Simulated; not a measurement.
Program: an electronic-structure code.

A structure relaxed at PBE0-D4/def2-TZVP, charge 0, multiplicity 1:

Cartesian coordinates in Å:
```
C 0.862 0.851 -1.289
Ga -0.970 0.773 -0.574
O -1.297 -0.215 0.870
In -0.250 -1.546 1.898
H 1.480 0.038 -0.902
H 0.859 0.806 -2.380
H 1.329 1.798 -1.004
H -2.219 1.533 -1.141
H 1.224 -2.037 1.165
H -1.016 -2.001 3.357
```

**Question.** Give its formula and SMILES.

**Answer.** CH6GaInO, `[CH3][GaH][O][InH2]`.

**Question.** Summarise the bond lengths by kind.

**Answer.** 1 × C–Ga 1.968 Å; 3 × C–H 1.091 to 1.094 Å; 1 × Ga–O 1.781 Å; 1 × Ga–H 1.568 Å; 1 × In–O 1.980 Å; 2 × H–In 1.710 to 1.718 Å.

Wall times of runs on this molecule (10 atoms): PBE0-D4/def2-TZVP vibrational analysis, 2.8 min; PBE0-D4/def2-TZVP relaxation, 4.5 min. They ran on 4 threads of Arm Neoverse V1. The hosts were shared, and the program was a development build.
